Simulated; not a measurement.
Reactions of C$_{2}$H$_{3}$FSe (`C=C(F)[SeH]`).

Computed with an electronic-structure code on PBE0-D4/def2-TZVP structures; ΔE is electronic, products minus reactants. CCSD(T)/CBS adds triple-zeta CCSD(T) − MP2 to the extrapolated MP2 energy (def2 sets, frozen cores). This one scheme is used for every species. Functionals use def2-TZVPP. def2 core potentials past Kr. For Hf, Se, Ti outer-core shells are correlated without core-valence functions, which leaves a few kJ/mol of doubt a bond. Scalar relativity is left out up to krypton. One conformer a species, not always the lowest.

| reaction | B2PLYP (eV) |
| --- | --- |
| `C=C(F)[SeH]` + `C[NH][Al]([Cl])[Cl]` → `[Cl][Al]([Cl])[SeH]` + `C=C(F)NC` | -0.52 |
| `C=C(F)[SeH]` + `[OH][Ti]([OH])([OH])[SeH]` → `[OH][Ti]([OH])([SeH])[SeH]` + `C=C(O)F` | 0.04 |
| `C=C(F)[SeH]` + `[F][Hf]([F])([SeH])[SeH]` → `[F][Hf]([SeH])([SeH])[SeH]` + `C=C(F)F` | 0.99 |
| `C=C(F)[SeH]` + SiH₄ → `C=C(F)[SiH3]` + H₂Se | -0.37 |
| `C=C(F)[SeH]` + `F[SiH2]O[SiH3]` → `F[SiH]([SeH])O[SiH3]` + `C=CF` | -1.09 |
| `C=C(F)[SeH]` + `C[SiH]([SiH3])[NH][AlH2]` → `C[SiH]([SiH3])[SeH]` + `C=C(F)[NH][AlH2]` | -0.38 |

Problem. Give the CCSD(T)/CBS values in the same order. (An estimate is asked.)

Solution. The calculation gave: -0.52, 0.09, 0.95, -0.40, -1.17, -0.37 eV.

Largest T1 diagnostic: 0.023, for `[OH][Ti]([OH])([OH])[SeH]`.

Wall times of runs on species here: PBE0-D4/def2-TZVP vibrational analysis (14 runs), 4.5 s to 2.7 min each. They ran on 2 to 4 threads of AMD EPYC 7R13 or Arm Neoverse V2 (where recorded), plus one NVIDIA H100 GPU for one of the runs. Some shared hosts and GPUs; development build.
